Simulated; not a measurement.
cis-ReH(CO)4(PMe2Ph) (C₁₂H₁₂O₄PRe), relaxed as a singlet with RKS PBE-D4/def2-SVP, starting from the GFN2-xTB geometry. Force threshold 0.03 eV/Å.

In the def2 sets Re takes a core potential; there is no spin–orbit coupling. The restricted singlet is unstable towards broken spin symmetry in Hartree–Fock (as tested in another run); at PBE-D4/def2-SVP this wasn't settled.

Start:

```
atom    x (Å)    y (Å)    z (Å)
  C1   1.2186  -0.4540   3.2042
  C2   0.2908  -2.2943  -0.5372
  C3   2.2753  -0.3564   0.0965
  C4  -0.1062   0.4281  -1.2522
  C5  -1.1387   1.3411  -1.0801
  C6  -1.5601   2.1274  -2.1386
  C7  -0.9564   2.0049  -3.3775
  C8   0.0690   1.0898  -3.5576
  C9   0.4942   0.3047  -2.5032
 C10  -1.4449  -0.0558   4.1466
 C11  -0.8593  -2.2470   2.4746
 C12  -0.3567   1.6450   2.1779
 O13   2.2505  -0.5517   3.6829
 O14  -1.9620   0.0885   5.1585
 O15  -1.0532  -3.3738   2.4720
 O16  -0.2304   2.7706   2.0191
 P17   0.4602  -0.6041   0.1406
Re18  -0.5663  -0.3009   2.4053
 H19  -2.0564  -0.2194   1.6599
 H20   0.7622  -2.3632  -1.5174
 H21   0.7588  -3.0020   0.1485
 H22  -0.7707  -2.5288  -0.6211
 H23   2.7410  -1.0406   0.8069
 H24   2.6724  -0.5427  -0.9006
 H25   2.4998   0.6690   0.3928
 H26  -1.6198   1.4288  -0.1164
 H27  -2.3620   2.8353  -1.9923
 H28  -1.2834   2.6177  -4.2041
 H29   0.5395   0.9879  -4.5247
 H30   1.2944  -0.4041  -2.6634
```

```
         step  energy (eV)  largest force component (eV/Å)  SCF passes
            1  -32206.8419                           2.804          25
            2  -32207.1409                           1.013          28
            3  -32207.2013                           0.221          24
            4  -32207.2153                           0.066          23
            5  -32207.2197                           0.052          23
            6  -32207.2257                           0.164          22
            7  -32207.2288                           0.170          23
            8  -32207.2320                           0.171          22
            9  -32207.2331                           0.161          22
           10  -32207.2345                           0.099          22
           11  -32207.2354                           0.055          24
12 (rejected)  -32207.2354                           0.026          23
           13  -32207.2358                           0.014          24
```

Force components are those of the run's own axes.

End:

```xyz
30

C     1.313   -0.623    3.270
C     0.322   -2.344   -0.513
C     2.358   -0.396    0.096
C    -0.094    0.416   -1.228
C    -1.300    1.128   -1.088
C    -1.789    1.908   -2.148
C    -1.078    1.986   -3.354
C     0.125    1.276   -3.503
C     0.614    0.494   -2.447
C    -1.371    0.103    4.116
C    -1.108   -2.138    2.421
C    -0.150    1.698    2.110
O     2.349   -0.859    3.750
O    -1.936    0.323    5.108
O    -1.548   -3.211    2.362
O    -0.032    2.829    1.874
P     0.530   -0.636    0.154
Re   -0.444   -0.255    2.417
H    -1.974    0.009    1.589
H     0.789   -2.436   -1.514
H     0.786   -3.068    0.184
H    -0.759   -2.569   -0.593
H     2.821   -1.050    0.860
H     2.787   -0.636   -0.896
H     2.588    0.656    0.353
H    -1.854    1.057   -0.139
H    -2.732    2.461   -2.025
H    -1.459    2.603   -4.183
H     0.687    1.332   -4.447
H     1.558   -0.056   -2.585
```

By distances, no bond broke or formed. The bond that changes most is Re18–H19, from 1.67 to 1.76 Å (atoms count from 1).

The force fell under the threshold at step 12, but the optimiser went on. No frequencies were taken in this run, so the end may be a saddle point.

It took 70 s on 2 threads of AMD EPYC 7R13 on a shared host and a share (18 GiB) of an NVIDIA H100 80GB HBM3, peak host memory 1 GiB.
